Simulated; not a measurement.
W(NtBu)2F2 (C₈H₁₈F₂N₂W). Total charge 0; triplet. Geometry PBE-D4/def2-SVP; atoms count from 1.

```xyz
31

W    -1.420    1.332   -0.459
N     0.001    0.646   -1.366
C     0.716   -0.163   -2.304
C     0.418   -1.654   -2.027
C     2.225    0.126   -2.163
C     0.229    0.219   -3.726
H    -0.668   -1.857   -2.119
H     0.963   -2.296   -2.748
H     0.736   -1.927   -1.002
H     2.806   -0.478   -2.890
H     2.434    1.198   -2.345
H     2.573   -0.126   -1.142
H    -0.857    0.024   -3.831
H     0.416    1.292   -3.928
H     0.772   -0.384   -4.482
N    -1.117    0.364    1.054
C    -0.624    0.067    2.363
C     0.698   -0.725    2.177
C    -1.662   -0.805    3.103
C    -0.352    1.373    3.139
H     1.435   -0.120    1.613
H     1.123   -0.976    3.170
H     0.513   -1.666    1.623
H    -1.288   -1.079    4.110
H    -2.617   -0.255    3.221
H    -1.866   -1.733    2.534
H     0.396    1.994    2.607
H    -1.285    1.964    3.241
H     0.031    1.151    4.156
F    -3.337    1.348   -0.498
F    -1.394    3.145   -1.080
```

In the def2 sets W takes a core potential; there is no spin–orbit coupling. At PBE0-D4/def2-SVP a singlet of charge 0 lies 2.18 eV below the triplet, each at its own geometry.

**Question.** Estimate the Mulliken populations of the heavy atoms from the PBE0/def2-SVP orbitals of the program.

**Answer.** 
```tsv
atom	charge (e)	spin (α − β)	d electrons
W1	1.08	0.72	3.88
N2	-0.39	0.59	–
C3	-0.27	-0.04	–
C4	0.00	0.02	–
C5	0.01	0.00	–
C6	-0.01	0.04	–
N16	-0.38	0.59	–
C17	-0.28	-0.04	–
C18	-0.01	0.04	–
C19	0.01	0.01	–
C20	-0.01	0.01	–
F30	-0.38	0.02	–
F31	-0.38	0.02	–
```
Mulliken values depend strongly on the basis.

**Question.** Where does the spin sit?

**Answer.** Summed by element: W 0.72, N 1.18, C 0.06, H 0.01, F 0.04, of 2 unpaired in all. Largest on single atoms: W1 0.72, N16 0.59, N2 0.59.

**Question.** And the Mayer bond orders between heavy atoms (over 0.3)?

**Answer.** W1–N2 1.63 (1.82 Å); W1–N16 1.63 (1.82 Å); W1–F30 0.97 (1.92 Å); W1–F31 0.97 (1.92 Å); N2–C3 0.95 (1.43 Å); C3–C4 1.03 (1.55 Å); C3–C5 1.02 (1.54 Å); C3–C6 1.02 (1.55 Å); N16–C17 0.96 (1.43 Å); C17–C18 1.01 (1.55 Å); C17–C19 1.02 (1.54 Å); C17–C20 1.03 (1.54 Å).
